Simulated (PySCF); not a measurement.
One molecule, one basis, several functionals.

C2H5Ge2NO.
SMILES: `N#[C][Ge@H]1[CH2][GeH2][O]1`

PySCF, pcSseg-1 basis, density fitting, gas phase, PBE0-D3(BJ)/def2-SVP geometry. One functional is left out:

| functional | exact exchange (%) | HOMO energy (eV) | LUMO energy (eV) | dipole moment (D) |
| --- | --- | --- | --- | --- |
| B97-D | 0 | -7.17 | -2.09 | 4.607 |
| BLYP | 0 | -7.00 | -2.03 | 4.573 |
| BP86 | 0 | -7.27 | -2.30 | 4.606 |
| LDA | 0 | -7.27 | -2.47 | 4.709 |
| OPBE | 0 | -7.14 | -1.96 | 4.489 |
| PBE | 0 | -7.13 | -2.18 | 4.553 |
| B3LYP | 20 | -8.40 | -1.52 | 4.729 |
| B97-2 | 21 | -8.41 | -1.34 | 4.723 |
| mPW1PW91 | 25 | -8.72 | -1.33 | 4.757 |
| BHandHLYP | 50 | -9.94 | -0.37 | 4.903 |

Q: Predict the row of PBE0 (25 % exact exchange) by straight lines through the other rows, and check it.

A: 
```tsv
property	line	computed	computed − line	mPW1PW91 (25 %), for comparison
HOMO energy (eV)	-8.61	-8.68	-0.07	-8.72
LUMO energy (eV)	-1.28	-1.32	-0.04	-1.33
dipole moment (D)	4.750	4.733	-0.017	4.757
```

Q: Which of these properties follows the share of exact exchange most closely, and which least?

A: Most closely the HOMO energy, least the dipole moment; the correlations over the tabulated rows are HOMO energy -0.995, LUMO energy 0.973, dipole moment 0.894. The HOMO energy moves by -0.571 eV for every 10 %. Functionals with the same share still differ in their other parts: at 0 % BLYP and BP86 differ by 0.27 eV in it.

Time and hardware: 11 timed runs behind this (inputs of 11 atoms) took 21 to 33 s of wall time each (median 27 s), on one thread of Arm Neoverse V1. Among them: PBE0/pcSseg-1 NMR shielding, 21 s; B3LYP/pcSseg-1 NMR shielding, 21 s; PBE/pcSseg-1 NMR shielding, 31 s; B97-D/pcSseg-1 NMR shielding, 33 s. The times give a sense of scale, and aren't a controlled comparison. The hosts were shared, so the times are rough.
